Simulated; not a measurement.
Isoelectronic series with 86 electrons, all held in the configuration [Rn], which need not be the ground one along the series. Calculated with a radial shooting solver on a logarithmic mesh with Libxc functionals: scalar-relativistic Kohn-Sham, LDA (Slater exchange, Perdew-Wang correlation), spin-unpolarised, spherical densities, point nucleus. Total energies (hartree) and orbital eigenvalues (hartree):

ion,E (hartree),6p,6s,5d
Rn,-23544.3643,-0.28999,-0.81483,-1.70500
Fr+,-24245.9412,-0.64706,-1.25127,-2.31788
Ra2+,-24960.9421,-1.06078,-1.74799,-3.00455
Ac3+,-25689.5176,-1.52363,-2.29714,-3.75566
Th4+,-26431.8339,-2.03131,-2.89448,-4.56585
Pa5+,-27188.0698,-2.58102,-3.53741,-5.43163
U6+,-27958.4169,-3.17082,-4.22422,-6.35054
Np7+,-28743.0791,-3.79928,-4.95375,-7.32076
Pu8+,-29542.2728,-4.46532,-5.72521,-8.34089
Am9+,-30356.2275,-5.16809,-6.53804,-9.40983
Cm10+,-31185.1866,-5.90692,-7.39190,-10.52667
Bk11+,-32029.4080,-6.68127,-8.28657,-11.69069
Cf12+,-32889.1657,-7.49071,-9.22197,-12.90127
Es13+,-33764.7500,-8.33488,-10.19810,-14.15790
Fm14+,-34656.4700,-9.21348,-11.21508,-15.46014

Time and hardware: 15 timed runs behind this took 0.18 to 0.2 s of wall time each (median 0.19 s), on one thread (processor not recorded).
